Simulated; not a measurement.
Task: Ra LVIII, 31 electrons, occupied as [Ar] 3d10 4s2 4p1. All-electron calculation, Dirac Kohn-Sham, BLYP, spin-unpolarised, spherical densities, point nucleus; open shells are shared between the two j in proportion to 2j + 1. Program: a radial shooting solver on a logarithmic mesh with Libxc functionals. Some entries of the table are withheld. Estimate them.

orbital,occ.,eigenvalue (hartree),<1/r> (bohr^-1)
1s1/2,2,-3946.603,(1)
2s1/2,2,-823.1667,28.56
2p1/2,2,-797.5677,(2)
2p3/2,4,-683.9592,(3)
3s1/2,2,-289.1073,10.63
3p1/2,2,-277.8828,10.52
3p3/2,4,-250.8867,8.750
3d3/2,4,-233.5100,8.629
3d5/2,6,-227.8149,8.256
4s1/2,2,-142.2671,(4)
4p1/2,0.333333,-137.3555,5.103
4p3/2,0.666667,-127.9765,4.481
4d3/2,0,(5),4.371
4d5/2,0,(6),4.239
5s1/2,0,(7),3.022

Result: 
(1) 1s1/2 <1/r> (bohr^-1): 113.8
(2) 2p1/2 <1/r> (bohr^-1): 28.45
(3) 2p3/2 <1/r> (bohr^-1): 21.70
(4) 4s1/2 <1/r> (bohr^-1): 5.180
(5) 4d3/2 eigenvalue (hartree): -120.6175
(6) 4d5/2 eigenvalue (hartree): -118.6142
(7) 5s1/2 eigenvalue (hartree): -84.84050

Time and hardware: the run behind this took 0.08 s of wall time on one thread (processor not recorded).
